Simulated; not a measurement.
Excited configurations of Hs IV: one electron is placed in a higher orbital outside [Rn] 5f14 6d4. The ground configuration is [Rn] 5f14 6d4 7s1. All-electron calculation, Dirac Kohn-Sham, PBEsol, spin-unpolarised, spherical densities, finite nucleus; open shells fill j = l - 1/2 first; Fermi nuclear charge, rms radius 5.97 fm (estimated from 0.836 A^(1/3) + 0.57 fm). Program: a radial shooting solver on a logarithmic mesh with Libxc functionals. Excitation = E - E(ground); binding = E(ion) - E, where the ion is the core of charge +4; n* = 4/sqrt(2 binding) in atomic units, and the quantum defect is n - n*.

| outer orbital | excitation (eV) | binding (eV) | n* | quantum defect | eigenvalue (eV) | <r> (bohr) |
|---|---|---|---|---|---|---|
| 6f5/2 | 22.628 | 14.903 | 3.822 | 2.178 | -12.232 | 3.852 |
| 7p1/2 | 7.726 | 29.805 | 2.703 | 4.297 | -25.906 | 2.719 |
| 7d3/2 | 20.686 | 16.845 | 3.595 | 3.405 | -14.646 | 4.301 |

Estimate the row for 7f5/2.

Answer. excitation (eV) 27.802; binding (eV) 9.729; n* 4.730; quantum defect 2.270; eigenvalue (eV) -8.426; <r> (bohr) 7.039. The Delta-SCF ionisation energy is 37.531 eV (NIST Atomic Spectra Database: 37.7 eV, semi-empirical). Self-interaction in the functional shifts the binding energies and quantum defects, so they are the method's values and not measured ones. Spin polarisation and multiplet splitting are left out, so open shells lie too high by an amount that depends on their filling.

Beside tabulated values, note that spin-unpolarised runs miss the spin-polarisation part of the exchange energy of open shells.

Time and hardware: 6 timed runs behind this needed 0.2 to 0.23 s of wall time each (median 0.21 s), on one thread (processor not recorded).
